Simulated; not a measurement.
Ionisation ladder of polonium, from Po LXVII to Po LXXXIV. Each ion is in the ground configuration listed by NIST, and IE = E(next ion) - E(this ion), with E = 0 for the bare nucleus. Calculated with a radial shooting solver on a logarithmic mesh with Libxc functionals: non-relativistic Kohn-Sham, PBE, spin-polarised, spherical densities, point nucleus; open shells are filled with parallel spins first (spin-orbit coupling, left out, can overturn this in heavy ions); relativity is left out, which matters for an element this heavy.

[
 {"species": "Po LXVII", "configuration": "[Ar]", "E (hartree)": "-15793.8737", "IE, Delta-SCF (eV)": "7650.6", "-e(HOMO) (eV)": "7583.7", "HOMO": "3p", "<r> HOMO (bohr)": "0.167", "IE, NIST (eV)": "7810", "kind": "theory", "error (eV)": "-159.4"},
 {"species": "Po LXVIII", "configuration": "[Ne] 3s2 3p5", "E (hartree)": "-15512.7198", "IE, Delta-SCF (eV)": "7783.6", "-e(HOMO) (eV)": "7717.3", "HOMO": "3p down", "<r> HOMO (bohr)": "0.166", "IE, NIST (eV)": "7950", "kind": "theory", "error (eV)": "-166.4"},
 {"species": "Po LXIX", "configuration": "[Ne] 3s2 3p4", "E (hartree)": "-15226.6779", "IE, Delta-SCF (eV)": "7914.4", "-e(HOMO) (eV)": "7849.5", "HOMO": "3p down", "<r> HOMO (bohr)": "0.165", "IE, NIST (eV)": "8100", "kind": "theory", "error (eV)": "-185.6"},
 {"species": "Po LXX", "configuration": "[Ne] 3s2 3p3", "E (hartree)": "-14935.8289", "IE, Delta-SCF (eV)": "8087.6", "-e(HOMO) (eV)": "8019.4", "HOMO": "3p up", "<r> HOMO (bohr)": "0.165", "IE, NIST (eV)": "8240", "kind": "theory", "error (eV)": "-152.4"},
 {"species": "Po LXXI", "configuration": "[Ne] 3s2 3p2", "E (hartree)": "-14638.6147", "IE, Delta-SCF (eV)": "8223.1", "-e(HOMO) (eV)": "8155.6", "HOMO": "3p up", "<r> HOMO (bohr)": "0.164", "IE, NIST (eV)": "9050", "kind": "theory", "error (eV)": "-826.9"},
 {"species": "Po LXXII", "configuration": "[Ne] 3s2 3p1", "E (hartree)": "-14336.4200", "IE, Delta-SCF (eV)": "8356.4", "-e(HOMO) (eV)": "8290.3", "HOMO": "3p up", "<r> HOMO (bohr)": "0.163", "IE, NIST (eV)": "9220", "kind": "theory", "error (eV)": "-863.6"},
 {"species": "Po LXXIII", "configuration": "[Ne] 3s2", "E (hartree)": "-14029.3291", "IE, Delta-SCF (eV)": "8632.1", "-e(HOMO) (eV)": "8573.4", "HOMO": "3s", "<r> HOMO (bohr)": "0.173", "IE, NIST (eV)": "9550", "kind": "theory", "error (eV)": "-917.9"},
 {"species": "Po LXXIV", "configuration": "[Ne] 3s1", "E (hartree)": "-13712.1053", "IE, Delta-SCF (eV)": "8772.2", "-e(HOMO) (eV)": "8713.3", "HOMO": "3s up", "<r> HOMO (bohr)": "0.173", "IE, NIST (eV)": "9710", "kind": "theory", "error (eV)": "-937.8"},
 {"species": "Po LXXV", "configuration": "[Ne]", "E (hartree)": "-13389.7331", "IE, Delta-SCF (eV)": "20375", "-e(HOMO) (eV)": "20196", "HOMO": "2p", "<r> HOMO (bohr)": "0.0628", "IE, NIST (eV)": "20670", "kind": "theory", "error (eV)": "-294.6"},
 {"species": "Po LXXVI", "configuration": "[He] 2s2 2p5", "E (hartree)": "-12640.9511", "IE, Delta-SCF (eV)": "20731", "-e(HOMO) (eV)": "20554", "HOMO": "2p down", "<r> HOMO (bohr)": "0.0625", "IE, NIST (eV)": "21050", "kind": "theory", "error (eV)": "-318.9"},
 {"species": "Po LXXVII", "configuration": "[He] 2s2 2p4", "E (hartree)": "-11879.0975", "IE, Delta-SCF (eV)": "21080", "-e(HOMO) (eV)": "20907", "HOMO": "2p down", "<r> HOMO (bohr)": "0.0622", "IE, NIST (eV)": "21470", "kind": "theory", "error (eV)": "-390.2"},
 {"species": "Po LXXVIII", "configuration": "[He] 2s2 2p3", "E (hartree)": "-11104.4301", "IE, Delta-SCF (eV)": "21553", "-e(HOMO) (eV)": "21370", "HOMO": "2p up", "<r> HOMO (bohr)": "0.0618", "IE, NIST (eV)": "21860", "kind": "theory", "error (eV)": "-306.8"},
 {"species": "Po LXXIX", "configuration": "[He] 2s2 2p2", "E (hartree)": "-10312.3632", "IE, Delta-SCF (eV)": "21917", "-e(HOMO) (eV)": "21736", "HOMO": "2p up", "<r> HOMO (bohr)": "0.0615", "IE, NIST (eV)": "24860", "kind": "theory", "error (eV)": "-2942.6"},
 {"species": "Po LXXX", "configuration": "[He] 2s2 2p1", "E (hartree)": "-9506.9135", "IE, Delta-SCF (eV)": "22274", "-e(HOMO) (eV)": "22098", "HOMO": "2p up", "<r> HOMO (bohr)": "0.0612", "IE, NIST (eV)": "25360", "kind": "theory", "error (eV)": "-3085.8"},
 {"species": "Po LXXXI", "configuration": "[He] 2s2", "E (hartree)": "-8688.3513", "IE, Delta-SCF (eV)": "22768", "-e(HOMO) (eV)": "22637", "HOMO": "2s", "<r> HOMO (bohr)": "0.0727", "IE, NIST (eV)": "25990", "kind": "theory", "error (eV)": "-3222.3"},
 {"species": "Po LXXXII", "configuration": "[He] 2s1", "E (hartree)": "-7851.6532", "IE, Delta-SCF (eV)": "23105", "-e(HOMO) (eV)": "22974", "HOMO": "2s up", "<r> HOMO (bohr)": "0.0725", "IE, NIST (eV)": "26390.4", "kind": "theory", "error (eV)": "-3285.7"},
 {"species": "Po LXXXIII", "configuration": "[He]", "E (hartree)": "-7002.5715", "IE, Delta-SCF (eV)": "94563", "-e(HOMO) (eV)": "94044", "HOMO": "1s", "<r> HOMO (bohr)": "0.0179", "IE, NIST (eV)": "105064.3", "kind": "theory", "error (eV)": "-10501.6"},
 {"species": "Po LXXXIV", "configuration": "1s1", "E (hartree)": "-3527.4558", "IE, Delta-SCF (eV)": "95987", "-e(HOMO) (eV)": "95465", "HOMO": "1s up", "<r> HOMO (bohr)": "0.0179", "IE, NIST (eV)": "106983.4", "kind": "theory", "error (eV)": "-10996.4"}
]

Reference values: NIST Atomic Spectra Database (exp. = measured, semi-emp. = semi-empirical, theory = theoretical value adopted there). The ionisation energy per charge of the ion left behind rises most, in proportion, at Po LXXXIII ([He]), from 281.76 to 1139.3 eV. Relativity is left out here, which matters for elements this heavy. Open shells are spherical and high-spin; term and fine-structure splittings are not resolved.

Time and hardware: 18 timed runs behind this took 0.02 to 0.09 s of wall time each (median 0.05 s), on one thread (processor not recorded).
